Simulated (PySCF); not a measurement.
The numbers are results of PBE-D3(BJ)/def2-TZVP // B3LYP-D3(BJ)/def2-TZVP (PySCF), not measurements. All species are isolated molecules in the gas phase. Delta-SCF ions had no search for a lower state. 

Reference species (SMILES): `[SiH2]=[Si]1CO1` (neutral, multiplicity 1).

```yaml
vertical ionisation energy (Delta-SCF): 8.42 eV
HOMO: -5.70 eV
HOMO–LUMO gap: 2.48 eV
```

Changed species: `[SiH]1=CO[SiH2]1`.

Predict the effect on the vertical ionisation energy (Delta-SCF), HOMO and HOMO–LUMO gap.

the vertical ionisation energy (Delta-SCF) drops by 0.20 eV, to 8.22 eV; the HOMO rises by 0.36 eV, to -5.34 eV; the HOMO–LUMO gap decreases by 0.04 eV, to 2.44 eV.
